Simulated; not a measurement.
C15H24N3O3V⁻, that is fac-V(acnac)3 with one electron more. The state is a quartet with charge -1. Geometry PBE-D4/def2-SVP, that of the neutral triplet; atoms count from 1.

```xyz
46

V     0.027    0.199   -0.199
O    -1.280    0.027   -1.657
C    -1.256   -0.778   -2.668
C    -2.591   -1.010   -3.336
C    -0.095   -1.388   -3.164
C     1.218   -1.096   -2.681
C     2.397   -1.539   -3.520
N     1.414   -0.410   -1.566
H    -2.528   -1.703   -4.195
H    -3.309   -1.413   -2.592
H    -3.006   -0.040   -3.679
H    -0.182   -2.015   -4.062
H     2.250   -2.569   -3.902
H     3.344   -1.509   -2.945
H     2.511   -0.880   -4.407
H     2.402   -0.180   -1.395
O    -1.369    0.699    1.095
C    -2.039   -0.015    1.930
C    -3.025    0.746    2.787
C    -1.903   -1.411    2.071
C    -1.030   -2.215    1.296
C    -1.021   -3.712    1.516
N    -0.215   -1.703    0.369
H    -3.566    0.097    3.500
H    -2.491    1.540    3.348
H    -3.760    1.262    2.135
H    -2.533   -1.916    2.816
H    -1.747   -4.026    2.289
H    -0.012   -4.058    1.827
H    -1.269   -4.244    0.572
H     0.336   -2.419   -0.123
O     0.357    2.132   -0.583
C     0.827    3.062    0.161
C     0.601    4.475   -0.327
C     1.558    2.827    1.348
C     1.923    1.535    1.794
C     2.856    1.407    2.979
N     1.491    0.421    1.202
H     1.075    5.235    0.323
H     0.994    4.578   -1.359
H    -0.489    4.674   -0.382
H     1.951    3.693    1.897
H     3.131    2.389    3.406
H     3.792    0.885    2.683
H     2.383    0.798    3.778
H     1.878   -0.433    1.623
```

Single mean-field runs in def2-TZVP are fitted with def2-universal-jkfit. The highest occupied level of the charge -1 quartet lies above zero (up to 0.32 eV). By energy differences its removal costs 0.37 eV (vertical, to the charge 0 triplet, at PBE0-D4/def2-TZVP); self-interaction error and the lack of diffuse functions both raise the level.

Question: Estimate the Mulliken populations of the heavy atoms from the PBE0/def2-TZVP orbitals of the program.

Answer: 
```csv
atom,charge (e),spin (α − β),d electrons
V1,0.54,2.71,3.57
O2,-0.41,-0.03,–
C3,0.42,0.09,–
C4,-0.40,-0.01,–
C5,-0.44,-0.02,–
C6,0.21,0.13,–
C7,-0.40,-0.01,–
N8,-0.36,-0.10,–
O17,-0.42,-0.03,–
C18,0.39,0.12,–
C19,-0.39,-0.01,–
C20,-0.46,-0.03,–
C21,0.25,0.16,–
C22,-0.42,-0.01,–
N23,-0.39,-0.11,–
O32,-0.40,-0.03,–
C33,0.39,0.09,–
C34,-0.39,-0.01,–
C35,-0.42,-0.02,–
C36,0.26,0.11,–
C37,-0.42,-0.01,–
N38,-0.40,-0.09,–
```
Mulliken values and Mayer orders depend strongly on the basis.

Question: Where does the spin sit?

Answer: Summed by element: V 2.71, O -0.08, C 0.57, N -0.31, H 0.11, of 3 unpaired in all. Largest on single atoms: V1 2.71, C21 0.16, C6 0.13.

Question: And the Mayer bond orders between bonded heavy atoms (over 0.3)?

Answer: V1–O2 0.56 (1.97 Å); V1–N8 0.51 (2.04 Å); V1–O17 0.55 (1.97 Å); V1–N23 0.55 (2.00 Å); V1–O32 0.53 (2.00 Å); V1–N38 0.50 (2.04 Å); O2–C3 1.41 (1.29 Å); C3–C4 0.96 (1.51 Å); C3–C5 1.42 (1.40 Å); C5–C6 1.28 (1.43 Å); C6–C7 0.94 (1.51 Å); C6–N8 1.60 (1.32 Å); O17–C18 1.40 (1.29 Å); C18–C19 0.96 (1.51 Å); C18–C20 1.41 (1.41 Å); C20–C21 1.34 (1.42 Å); C21–C22 0.93 (1.51 Å); C21–N23 1.53 (1.34 Å); O32–C33 1.43 (1.28 Å); C33–C34 0.96 (1.51 Å); C33–C35 1.41 (1.41 Å); C35–C36 1.34 (1.41 Å); C36–C37 0.92 (1.51 Å); C36–N38 1.56 (1.33 Å).
